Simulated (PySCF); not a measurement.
Cl6Pt (SMILES [Cl][Pt-2]([Cl])([Cl])([Cl])([Cl])[Cl]), charge -2, singlet, at a GFN2-xTB geometry (such geometries of metal compounds can be far from the true shape) (core potentials on Pt) (in this run its highest filled SCF level lies above zero, so its values depend strongly on the basis, on diffuse functions most of all). Base run: DF-PBE0/def2-SV(P) run with PySCF.

The PySCF input:
```python
from pyscf import gto, scf, dft

mol = gto.M(
    atom='''
Pt   -0.00000000    0.00000000    0.00000000
Cl    2.07992728    0.86249713   -0.73590801
Cl    0.74376821    0.12252287    2.24574183
Cl   -0.74376821   -0.12252287   -2.24574183
Cl   -2.07992728   -0.86249713    0.73590801
Cl   -0.85572820    2.20287227    0.16322500
Cl    0.85572820   -2.20287227   -0.16322500
''',
    basis='def2-sv(p)',
    ecp={'Pt': 'def2-sv(p)'},
    charge=-2,
    verbose=4,
)

mf = dft.RKS(mol)
mf.xc = 'pbe0'
mf = mf.density_fit(auxbasis='def2-universal-jkfit')
mf.kernel()
```

The base run was repeated with changes; each row names its change, and settings that it needs were set with it.

| change | ΔE vs base (eV) | <S^2> | SCF cycles | outcome |
|---|---|---|---|---|
| base | 0.00 | 0.000 | 11 | converged |
| reference = unrestricted | 0.00 | 0.000 | 10 | converged |
| charge = 0; multiplicity = 1 | ? | 0.000 | 22 | converged |
| charge = -1; multiplicity = 2; reference = restricted open-shell | - | - | 50 | not converged |
| charge = -3; multiplicity = 2 | 6.86 | 0.752 | 33 | converged |
| charge = -1; multiplicity = 4 | - | - | 50 | not converged |
| charge = -2; multiplicity = 3 | 2.31 | 2.005 | 49 | converged |
| charge = -1; multiplicity = 4; reference = restricted open-shell | - | - | 50 | not converged |
| charge = -2; multiplicity = 5; reference = restricted open-shell | 4.35 | 6.000 | 47 | converged |
| charge = -2; multiplicity = 5 | 4.28 | 6.008 | 35 | converged |
| charge = -3; multiplicity = 2; reference = restricted open-shell | 6.87 | 0.750 | 29 | converged |
| charge = -1; multiplicity = 2 | - | - | 50 | not converged |

Task: Some entries are withheld; supply them.

Result: 
- charge = 0; multiplicity = 1, ΔE vs base (eV): 7.55

Open shells are given as the SCF converged; they aren't shown to be the lowest states, and a large step between rows can be another state.

All states are at the same geometry, so the differences are vertical. Another spin state of an ion may lie lower. Anions depend strongly on diffuse functions, and one that lies above the neutral species isn't bound at this level. A row whose <S^2> is well above S(S+1) is a mixture of spin states.
